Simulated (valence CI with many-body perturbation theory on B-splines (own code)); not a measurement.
# E1 transitions of Og XXXVIII

Computed by valence CI with perturbative core correlation (CI+MBPT): three valence electrons over a frozen Dirac-Fock core [Xe] 4f14 5d10, a basis of 7 s, 7 p, 7 d, 7 f, 4 g, 2 h functions for each j, with the one-electron correlation potential Σ1, the two-electron term Σ2, the three-electron term Σ3, Breit, model QED; selected CI, second order for the rest, scaled by the run's own slope (own B-spline code, finite nucleus).

The last digits are not significant, and no measured levels were compared; by estimate large intervals hold to a few tenths of a per cent, small ones and those within an open d or f shell to about a per cent. Excitations out of the core, of the other parity, are not computed and may begin above about 184 eV (a cautious bound); beyond it only levels of the ground parity were kept, without lifetimes. The start configuration was taken from a lighter ion of the sequence.

Lines 151 to 200 of 590 in falling wavelength, among levels below 1483400 cm⁻¹, chosen from the strongest by gf and those to the six lowest levels. Wavelengths and rates use the calculated energies. Electric multipoles are in the length gauge, E1 and E2 with the static RPA response of the core. Weak lines are less certain than strong ones. Lines between different terms over intervals too small for the method are left out, as are lines whose strength nearly cancels.

Levels are named by their leading jj configuration (3d3/2^4 stands for four electrons in 3d with j = 3/2), which in mixed levels can hold well under half, so a name can repeat and another be missing. Letters in brackets count levels of one name in rising energy.

| λ vac (nm) | Upper | Lower | A (s⁻¹) | S (a.u.) with core polarisation | S without |
| --- | --- | --- | --- | --- | --- |
| 20.56 | (5f7/2^2 6p1/2) J=7/2 | (5f7/2^2 6s) J=9/2 | 1.78e+10 | 6.11e-01 | 9.09e-01 |
| 20.56 | (5f7/2^2 6p1/2) J=3/2 | (5f7/2^2 6s) J=5/2 | 1.95e+10 | 3.35e-01 | 4.98e-01 |
| 20.54 | (5f5/2^2 6p1/2) J=7/2 | (5f5/2^2 6s) J=9/2 | 1.71e+10 | 5.84e-01 | 8.68e-01 |
| 20.49 | (5f5/2 5f7/2 6p1/2) J=5/2 [b] | (5f5/2 5f7/2 6s) J=5/2 [b] | 1.02e+10 | 2.60e-01 | 3.86e-01 |
| 20.49 | (5f5/2 5f7/2 6p1/2) J=5/2 [b] | (5f5/2 5f7/2 6s) J=3/2 [a] | 7.42e+09 | 1.89e-01 | 2.81e-01 |
| 20.41 | (5f5/2 5f7/2 6p1/2) J=11/2 [b] | (5f5/2 5f7/2 6s) J=13/2 | 1.65e+10 | 8.31e-01 | 1.24e+00 |
| 20.40 | (5f5/2 5f7/2 6p1/2) J=7/2 [b] | (5f5/2 5f7/2 6s) J=5/2 [a] | 5.86e+09 | 1.97e-01 | 2.92e-01 |
| 20.39 | (5f5/2 5f7/2 6p1/2) J=7/2 [b] | (5f5/2 5f7/2 6s) J=9/2 [b] | 6.09e+09 | 2.04e-01 | 3.03e-01 |
| 20.39 | (5f7/2^2 6p1/2) J=5/2 | (5f7/2^2 6s) J=5/2 | 1.09e+10 | 2.75e-01 | 4.07e-01 |
| 20.39 | (5f5/2 5f7/2 6p1/2) J=3/2 [b] | (5f5/2 5f7/2 6s) J=3/2 [b] | 9.89e+09 | 1.65e-01 | 2.46e-01 |
| 20.32 | (5f5/2^2 6p1/2) J=3/2 | (5f5/2^2 6s) J=3/2 | 4.62e+09 | 7.66e-02 | 1.14e-01 |
| 20.25 | (5f7/2^2 6p1/2) J=9/2 | (5f7/2^2 6s) J=9/2 | 1.00e+10 | 4.10e-01 | 6.08e-01 |
| 20.25 | (5f5/2 5f7/2 6p1/2) J=9/2 [b] | (5f5/2 5f7/2 6s) J=7/2 [a] | 3.43e+09 | 1.41e-01 | 2.09e-01 |
| 20.16 | (5f7/2^2 6p1/2) J=13/2 | (5f7/2^2 6s) J=13/2 | 1.02e+10 | 5.75e-01 | 8.56e-01 |
| 20.10 | (5f5/2 5f7/2 6p1/2) J=9/2 [b] | (5f5/2 5f7/2 6s) J=9/2 [a] | 8.77e+07 | 3.52e-03 | 5.21e-03 |
| 20.08 | (5f5/2^2 6p1/2) J=7/2 | (5f5/2^2 6s) J=7/2 | 7.03e+09 | 2.25e-01 | 3.34e-01 |
| 20.07 | (5f5/2 6p1/2^2) J=5/2 | (5f5/2 6s 6p1/2) J=5/2 [b] | 1.76e+10 | 4.21e-01 | 6.30e-01 |
| 20.06 | (5f5/2 5f7/2 6p1/2) J=3/2 [a] | (5f5/2 5f7/2 6s) J=5/2 [a] | 1.79e+09 | 2.86e-02 | 4.23e-02 |
| 20.05 | (5f5/2 6p1/2^2) J=5/2 | (5f5/2 6s 6p1/2) J=3/2 | 1.16e+10 | 2.77e-01 | 4.14e-01 |
| 20.01 | (5f5/2 5f7/2 6p1/2) J=7/2 [b] | (5f5/2 5f7/2 6s) J=7/2 [a] | 7.16e+08 | 2.27e-02 | 3.37e-02 |
| 20.00 | (5f5/2 5f7/2 6p1/2) J=9/2 [b] | (5f5/2 5f7/2 6s) J=11/2 [a] | 5.78e+09 | 2.28e-01 | 3.40e-01 |
| 19.88 | (5f7/2 6p1/2^2) J=7/2 | (5f7/2 6s 6p1/2) J=7/2 [b] | 1.86e+10 | 5.78e-01 | 8.66e-01 |
| 19.87 | (5f5/2 5f7/2 6p1/2) J=7/2 [b] | (5f5/2 5f7/2 6s) J=9/2 [a] | 3.63e+09 | 1.13e-01 | 1.68e-01 |
| 19.87 | (5f7/2 6p1/2^2) J=7/2 | (5f7/2 6s 6p1/2) J=5/2 | 1.30e+10 | 4.02e-01 | 5.99e-01 |
| 19.82 | (5f5/2 5f7/2 6p1/2) J=3/2 [b] | (5f5/2 5f7/2 6s) J=5/2 [b] | 2.57e+09 | 3.95e-02 | 5.88e-02 |
| 19.81 | (5f5/2 5f7/2 6p1/2) J=3/2 [b] | (5f5/2 5f7/2 6s) J=3/2 [a] | 2.83e+09 | 4.35e-02 | 6.49e-02 |
| 19.80 | (5f5/2 5f7/2 6p1/2) J=5/2 [b] | (5f5/2 5f7/2 6s) J=7/2 [b] | 4.66e+08 | 1.07e-02 | 1.58e-02 |
| 19.74 | (5f5/2 6p1/2^2) J=5/2 | (5f5/2 6s 6p1/2) J=7/2 | 2.50e+10 | 5.70e-01 | 8.53e-01 |
| 19.72 | (5f7/2^2 6p1/2) J=5/2 | (5f7/2^2 6s) J=7/2 | 3.92e+07 | 8.90e-04 | 1.40e-03 |
| 19.67 | (5f7/2 6p1/2^2) J=7/2 | (5f7/2 6s 6p1/2) J=9/2 | 2.40e+10 | 7.21e-01 | 1.08e+00 |
| 19.59 | (5f5/2 5f7/2 6p1/2) J=5/2 [b] | (5f5/2 5f7/2 6s) J=5/2 [a] | 2.56e+08 | 5.69e-03 | 8.54e-03 |
| 19.58 | (5f5/2 5f7/2 6p1/2) J=11/2 [b] | (5f5/2 5f7/2 6s) J=9/2 [b] | 6.15e+07 | 2.73e-03 | 3.99e-03 |
| 19.31 | (5f5/2 5f7/2 6p1/2) J=13/2 | (5f5/2 5f7/2 6s) J=11/2 [a] | 4.01e+08 | 2.00e-02 | 2.96e-02 |
| 19.23 | (5f5/2 5f7/2 6p1/2) J=5/2 [b] | (5f5/2 5f7/2 6s) J=7/2 [a] | 1.76e+09 | 3.70e-02 | 5.53e-02 |
| 19.10 | (5f5/2 5f7/2 6p1/2) J=11/2 [b] | (5f5/2 5f7/2 6s) J=9/2 [a] | 2.55e+08 | 1.05e-02 | 1.57e-02 |
| 18.97 | (5f5/2 5f7/2 6p1/2) J=3/2 [b] | (5f5/2 5f7/2 6s) J=5/2 [a] | 6.04e+08 | 8.14e-03 | 1.22e-02 |
| 18.62 | (5f5/2 6p1/2^2) J=5/2 | (5f5/2 6s 6p1/2) J=5/2 [a] | 2.18e+09 | 4.16e-02 | 6.23e-02 |
| 18.55 | (5f7/2 6p1/2^2) J=7/2 | (5f7/2 6s 6p1/2) J=7/2 [a] | 1.56e+09 | 3.94e-02 | 5.90e-02 |
| 18.45 | (5f7/2 6s 6p1/2) J=7/2 [a] | (5f5/2 6s^2) J=5/2 | 6.74e+07 | 1.67e-03 | 2.51e-03 |
| 17.97 | (5f7/2^2 6p1/2) J=11/2 | (5f5/2 5f7/2 6s) J=11/2 [b] | 1.32e+08 | 4.55e-03 | 6.85e-03 |
| 17.74 | (5f7/2^2 6p1/2) J=11/2 | (5f5/2 5f7/2 6s) J=13/2 | 5.81e+07 | 1.92e-03 | 2.88e-03 |
| 17.67 | (5f5/2 5f7/2 6p1/2) J=7/2 [a] | (5f5/2^2 6s) J=5/2 | 1.98e+08 | 4.32e-03 | 6.46e-03 |
| 17.66 | (5f7/2^2 6p1/2) J=13/2 | (5f5/2 5f7/2 6s) J=11/2 [b] | 7.64e+07 | 2.91e-03 | 4.30e-03 |
| 17.51 | (5f5/2 5f7/2 6p1/2) J=5/2 [a] | (5f5/2^2 6s) J=5/2 | 8.26e+07 | 1.31e-03 | 1.95e-03 |
| 17.44 | (5f5/2 5f7/2 6p1/2) J=3/2 [b] | (5f5/2^2 6s) J=1/2 | 2.53e+08 | 2.65e-03 | 3.92e-03 |
| 17.43 | (5f7/2^2 6p1/2) J=13/2 | (5f5/2 5f7/2 6s) J=13/2 | 1.06e+08 | 3.90e-03 | 5.77e-03 |
| 17.31 | (5f5/2 5f7/2 6p1/2) J=11/2 [a] | (5f5/2^2 6s) J=9/2 | 4.16e+08 | 1.28e-02 | 1.89e-02 |
| 17.31 | (5f7/2 6s 6p1/2) J=5/2 | (5f5/2 6s^2) J=5/2 | 1.05e+08 | 1.62e-03 | 2.45e-03 |
| 17.30 | (5f7/2 6s 6p1/2) J=7/2 [b] | (5f5/2 6s^2) J=5/2 | 1.37e+08 | 2.80e-03 | 4.17e-03 |
| 17.30 | (5f5/2 5f7/2 6p1/2) J=9/2 [a] | (5f5/2^2 6s) J=9/2 | 9.08e+07 | 2.32e-03 | 3.48e-03 |

The run behind this needed 1.9 min of wall time on one thread of Intel Xeon at 2.3 GHz. The host was shared with other jobs, which can slow a run.
